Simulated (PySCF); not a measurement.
Species: InH2(nPr), C3H9In.
Bonds: In1–C4, C4–C5, C5–C6. Hydrogens: H2, H3 on In1; H7, H8 on C4; H9, H10 on C5; H11, H12, H13 on C6.

Method: PBE0-D3(BJ)/def2-SVP geometry optimisation, gas phase, def2 core potentials past Kr in PySCF 2.14.0; density fitting, grid level 1; the optimiser is geomeTRIC in internal coordinates, started from a GFN2-xTB structure with every atom displaced at random (about 0.03 Å).

Geometry at step 1:
```
atom  x, y, z in Å
In1     1.2611    2.0593    0.7786
H2      3.0114    2.1724    0.8169
H3      0.3584    3.5229    0.7144
C4      0.1737    0.1821    0.7542
C5     -0.1963   -0.3033   -0.6731
C6     -0.9755   -1.6046   -0.6505
H7     -0.7536    0.3162    1.3379
H8      0.7590   -0.5954    1.2713
H9      0.7321   -0.4407   -1.2519
H10    -0.7940    0.4810   -1.1636
H11    -1.9198   -1.4833   -0.0969
H12    -1.2148   -1.9528   -1.6686
H13    -0.4112   -2.4058   -0.1466
```

Problem. What forces act on the atoms?

Solution. 
```tsv
atom	Fx (eV/Å)	Fy (eV/Å)	Fz (eV/Å)
In1	0.282	-0.073	0.001
H2	-0.165	-0.064	0.003
H3	-0.129	0.248	-0.013
C4	-0.206	-0.316	-0.383
C5	0.301	0.210	0.839
C6	-0.094	-0.102	-0.059
H7	0.029	0.048	0.022
H8	0.047	-0.006	-0.002
H9	-0.051	0.053	-0.171
H10	0.021	-0.010	-0.212
H11	-0.048	-0.009	-0.034
H12	-0.040	-0.008	0.032
H13	0.052	0.027	-0.023
```

The largest, 0.92 eV/Å, acts on C5; the rms over all components is 0.192 eV/Å. The forces sum to zero within rounding, as they must for an isolated molecule in no field.

Problem. Give the force on C5 in Eh/bohr and in nN.

Solution. 0.916 eV/Å ÷ 51.422 = 0.01782 Eh/bohr, and 0.916 eV/Å × 1.602 = 1.47 nN.

Problem. How far is this geometry from the end of the optimisation?

Solution. 0.022 eV above it, and 0.030 Å rms away after alignment. The bonds farthest from their final lengths, with half the difference of the two atoms' forces along the bond (positive lengthens):

```tsv
bond	now (Å)	final (Å)	force along bond (eV/Å)
C4–C5	1.552	1.529	-0.70
In1–H3	1.721	1.742	+0.24
In1–H2	1.754	1.741	-0.22
In1–C4	2.170	2.181	+0.23
C5–C6	1.517	1.524	+0.23
C5–H10	1.101	1.105	+0.23
```

The angle farthest from its final value is H9–C5–H10, 108.2° against 105.4°.

Of the 4 listed bonds off by 0.010 Å or more, this force points towards the final length in 4.

What follows is the cost of the whole optimisation. The run took 28 s wall on one thread of an Arm Neoverse V2 (shared host), and the process peaked at 0.45 GiB of memory.
